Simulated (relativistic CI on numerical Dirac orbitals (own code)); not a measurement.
## Sg66+: sensitivity of the levels to the model

Base calculation: Dirac-Coulomb-Breit CI, orbitals from a KLI potential per configuration, a model potential for QED, unscaled Slater integrals.

Configurations in the expansion (outside the closed core [Ar] 3d10): 4s2.4p6.4d4, 4s2.4p6.4d3.4f, 4s2.4p5.4d5, 4s.4p6.4d5, 4s.4p6.4d4.4f, 4s2.4p6.4d2.4f.5s, 4s2.4p6.4d3.5s, 4s2.4p6.4d3.5p, 4s2.4p6.4d3.5d, 4s2.4p6.4d2.5s.5p, 4s2.4p6.4d3.5g, 4p6.4d6, 4p5.4d7, 4s2.4p6.4d2.5s2, 4s2.4p6.4d.4f.5s2, 4s.4p6.4d2.4f.5s2, 4s2.4p6.4d.5s2.5p. Double excitations out of closed p, d and f shells are left out; levels of such configurations are missing from the list, as are those of other unlisted configurations, and high levels can miss mixing partners.

Variants: (1) QED terms removed; (2) only the first 3 configurations. Shifts of the energy above 4s2.4p6.4d4 3P_0, in eV, for the lowest level and the first level of each name with at least 55 % of one term (blank where a level changes its place among those of its configuration and J or its character, or is not in the variant):

| Level | Base | Δ(1) | Δ(2) |
| --- | --- | --- | --- |
| 4s2.4p6.4d4 3P_0 | 0.000 | 0.000 | 0.000 |
| 4s2.4p6.4d4 5D_2 | 232.732 | -0.457 | -0.121 |
| 4s2.4p6.4d4 5D_0 | 233.253 | -0.457 | -0.018 |
| 4s2.4p6.4d4 3H_5 | 239.337 | -0.457 | -0.123 |
| 4s2.4p6.4d4 1I_6 | 241.679 | -0.458 | -0.164 |
| 4s2.4p6.4d4 3F_4 | 258.742 | -0.456 | +0.141 |
| 4s2.4p6.4d4 1S_0 | 280.405 | -0.457 | +0.341 |
| 4s2.4p6.4d4 3G_5 | 360.861 | -0.686 | -0.055 |
| 4s2.4p6.4d4 3H_6 | 361.349 | -0.687 | -0.171 |
| 4s2.4p6.4d4 3P_1 | 377.304 | -0.683 | +0.237 |

At this charge energies of transitions that change n are usually good to better than 1 %, and those within a shell (Δn = 0) to a few per cent.

Ionisation energy from the two ground configurations alone: base 4751.59 eV. The NIST ASD value (theoretical) is 4750 eV.

LS names give the leading component of a level, which can be under half, so a name can repeat, a term be missing and a line seem to break the LS rules.

Time and hardware: 3 timed runs behind this needed 0.36 to 2 s of wall time each, on one thread of Arm Neoverse V1. The hosts were shared, so the times are rough.
